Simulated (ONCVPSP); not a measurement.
Building the ONCV potential for Co (Z = 27) (PBE, scalar-relativistic).

- Element: cobalt (Co)
- Generator: ONCVPSP 4.0.1
- Type: optimised norm-conserving Vanderbilt (ONCV)
- Functional: PBE
- Relativity: scalar-relativistic
- Frozen core: [Ar]
- Valence charge: 9
- Reference configuration: 3d7 4s2
- Partial waves: 4s: rc 1.75 bohr, ncon 4, nbas 8, qcut 4.3 1/bohr, 2 projectors, debl 2 Ha; p scattering state at 0.08 Ha: rc 1.95 bohr, ncon 4, nbas 8, qcut 4.3 1/bohr, 1 projector; 3d: rc 1.25 bohr, ncon 4, nbas 9, qcut 13.5 1/bohr, 2 projectors, debl 0.8 Ha
- Local potential: polynomial inside 0.85 bohr (lpopt 4, dvloc0 0 Ha)
- Core correction: Teter function fitted to the true core (icmod 2), fcfact 0.35

All-electron outer shells of the reference configuration (PBE, scalar-relativistic, ld1.x):

```csv
shell,level (eV),outermost node (bohr),outermost maximum (bohr)
3p,-65.64,0.28,0.68
3d,-8.20,–,0.66
4s,-5.47,0.96,2.32
```

Q: Does the generator finish with these settings?

A: No. ONCVPSP 4.0.1 stopped with "optimize: ERROR ps0norm > uunorm, code will stop": the continuity conditions at rc already need more norm inside rc than the all-electron wave has, so norm conservation cannot be met. It happened in the s channel.

The ONCVPSP run behind this lasted 0.33 s of wall time on one thread (processor not recorded).
